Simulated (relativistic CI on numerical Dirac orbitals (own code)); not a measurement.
Radial parameters of Th³⁶⁺

Calculated at this level of theory: Dirac-Coulomb-Breit CI, KLI orbitals optimised for each configuration, model QED, unscaled Slater integrals (own radial code, finite nucleus).

Slater integrals F^k, G^k are unscaled and averaged over j, outside the closed core [Ar] 3d10 4p6 4d10; ζ comes from projecting the Hamiltonian with its Breit term on Σ l·s of the shell.

- 4s²4f⁸: F^2(4f,4f) = 317950, F^4(4f,4f) = 207400, F^6(4f,4f) = 151710, ζ(4f) = 25850 cm⁻¹; <r>(4f) = 0.3304, <r^2>(4f) = 0.1249 (bohr units).
- 4s²4f⁷5s: F^2(4f,4f) = 320480, F^4(4f,4f) = 209150, F^6(4f,4f) = 153030, ζ(4f) = 26315, G^3(4f,5s) = 43320 cm⁻¹; <r>(4f) = 0.3281, <r^2>(4f) = 0.1232, <r>(5s) = 0.5919, <r^2>(5s) = 0.3909 (bohr units).
- 4s²4f⁶5s²: F^2(4f,4f) = 323170, F^4(4f,4f) = 211020, F^6(4f,4f) = 154430, ζ(4f) = 26785 cm⁻¹; <r>(4f) = 0.3258, <r^2>(4f) = 0.1214 (bohr units).

Averages of the first 6 configurations, taken without configuration mixing, which lowers the lowest level and can move excited configurations by several eV; other configurations of the list can lie among them:

```tsv
Configuration	Parity	States	Average energy above the lowest level (eV)
4s²4f⁸	even	3003	41.4
4s²4f⁷5s	odd	6864	288.8
4s²4f⁶5s²	even	3003	550.0
4s4f⁹	odd	4004	1041.4
4f¹⁰	even	1001	2044.7
4f⁹5s	odd	4004	2293.7
```

Timing: the calculation behind this took 1.4 s (wall time) on one thread (processor not recorded).
